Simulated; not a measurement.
Results of a calculation; reference values are marked as such.
Es LXIX, 31 electrons, occupied as [Ar] 3d10 4s2 4p1.

Code: a radial shooting solver on a logarithmic mesh with Libxc functionals. Model: scalar-relativistic Kohn-Sham, LDA (Slater exchange, VWN5 correlation), spin-polarised, spherical densities, finite nucleus; open shells are filled with parallel spins first (spin-orbit coupling, left out, can overturn this in heavy ions); Fermi nuclear charge, rms radius 5.85 fm (estimated from 0.836 A^(1/3) + 0.57 fm).

Energy parts (hartree):
| part | energy |
|---|---|
| total | -29556.1806 |
| kinetic | 36726.2278 |
| electron-nucleus | -70318.8493 |
| Hartree | 4381.1564 |
| exchange-correlation | -344.7156 |

Orbitals (lengths in bohr, moments of r in powers of bohr; r(max) is where P^2 peaks):
[
 {"orbital": "1s up", "occ.": "1", "eigenvalue (hartree)": "-5269.678", "<r^2>": "0.0002116", "r(max)": "0.007071", "<1/r>": "140.7"},
 {"orbital": "1s down", "occ.": "1", "eigenvalue (hartree)": "-5269.609", "<r^2>": "0.0002116", "r(max)": "0.007071", "<1/r>": "140.7"},
 {"orbital": "2s up", "occ.": "1", "eigenvalue (hartree)": "-1145.250", "<r^2>": "0.003116", "r(max)": "0.04296", "<1/r>": "33.30"},
 {"orbital": "2s down", "occ.": "1", "eigenvalue (hartree)": "-1145.207", "<r^2>": "0.003116", "r(max)": "0.04296", "<1/r>": "33.30"},
 {"orbital": "2p up", "occ.": "3", "eigenvalue (hartree)": "-956.8393", "<r^2>": "0.002900", "r(max)": "0.03751", "<1/r>": "26.61"},
 {"orbital": "2p down", "occ.": "3", "eigenvalue (hartree)": "-956.7835", "<r^2>": "0.002900", "r(max)": "0.03752", "<1/r>": "26.61"},
 {"orbital": "3s up", "occ.": "1", "eigenvalue (hartree)": "-408.3957", "<r^2>": "0.01938", "r(max)": "0.1212", "<1/r>": "12.41"},
 {"orbital": "3s down", "occ.": "1", "eigenvalue (hartree)": "-408.3327", "<r^2>": "0.01937", "r(max)": "0.1212", "<1/r>": "12.41"},
 {"orbital": "3p up", "occ.": "3", "eigenvalue (hartree)": "-356.2028", "<r^2>": "0.02112", "r(max)": "0.1253", "<1/r>": "10.56"},
 {"orbital": "3p down", "occ.": "3", "eigenvalue (hartree)": "-356.1311", "<r^2>": "0.02111", "r(max)": "0.1253", "<1/r>": "10.57"},
 {"orbital": "3d up", "occ.": "5", "eigenvalue (hartree)": "-317.7980", "<r^2>": "0.01741", "r(max)": "0.1022", "<1/r>": "9.711"},
 {"orbital": "3d down", "occ.": "5", "eigenvalue (hartree)": "-317.7339", "<r^2>": "0.01740", "r(max)": "0.1022", "<1/r>": "9.712"},
 {"orbital": "4s up", "occ.": "1", "eigenvalue (hartree)": "-202.2572", "<r^2>": "0.07394", "r(max)": "0.2545", "<1/r>": "6.091"},
 {"orbital": "4s down", "occ.": "1", "eigenvalue (hartree)": "-201.9532", "<r^2>": "0.07390", "r(max)": "0.2544", "<1/r>": "6.095"},
 {"orbital": "4p up", "occ.": "1", "eigenvalue (hartree)": "-182.5933", "<r^2>": "0.08238", "r(max)": "0.2692", "<1/r>": "5.401"},
 {"orbital": "4p down", "occ.": "0", "eigenvalue (hartree)": "-182.2803", "<r^2>": "0.08236", "r(max)": "0.2690", "<1/r>": "5.403"}
]

The highest occupied level is 4p up at -4968.6 eV. The spin density at the nucleus is -180.7 e/bohr^3 (1s -85.3, 2s 22.5, 3s -15.6, 4s -102.4). Spin moment in Bohr magnetons: 1. The electron density at the nucleus is 1.252e+07 e/bohr^3 (large components only). For comparison, the ionisation energy in NIST's Atomic Spectra Database is 5350 eV (theoretical). In exact Kohn-Sham theory the highest level is minus the ionisation energy, but local and semilocal functionals leave it too shallow, through self-interaction and a potential that decays too fast; potentials with the right tail come closer. Summed over all electrons, <r^2> = 0.5938 bohr^2, which gives a Langevin (diamagnetic) susceptibility term of -0.47 x 10^-6 cm^3/mol.

The calculation behind this took 0.18 s on one thread (processor not recorded).
